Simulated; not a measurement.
Results of a calculation; reference values are marked as such.
Bk, 97 electrons, occupied as [Rn] 5f9 7s2. Code: a radial shooting solver on a logarithmic mesh with Libxc functionals. Model: Dirac Kohn-Sham, BLYP, spin-unpolarised, spherical densities, point nucleus; open shells are shared between the two j in proportion to 2j + 1.

Radial electron density D(r) = 4 pi r^2 rho(r):

```
   r/bohr * D(r) (the largest magnitude, 186, reaches the edge; | marks zero)
 0.001873 |                  *
 0.002579 |                         *
 0.003552 |                                 *
 0.004931 |                                        *
 0.006791 |                                            *
 0.009352 |                                            *
  0.01288 |                                         *
  0.01774 |                                       *
  0.02462 |                                             *
   0.0339 |                                                      *
  0.04669 |                                                     *
   0.0643 |                                             *
  0.08926 |                                                  *
   0.1229 |                                                    *
   0.1693 |                                     *
   0.2331 |                                      *
    0.321 |                                   *
   0.4457 |                 *
   0.6137 |             *
   0.8452 |         *
    1.164 |    *
    1.616 |  *
    2.225 |*
    3.064 *
     4.22 *
    5.811 *
    8.067 *
    11.11 *
```

D(r) has 4 maxima, at r = 0.00791, 0.0388, 0.109, 0.267 bohr, and minima at 0.0168, 0.0685, 0.192 bohr, inside which lie 2.11, 10.83, 30.25 electrons.

Timing: the calculation behind this took 0.22 s of wall time on one thread (processor not recorded).
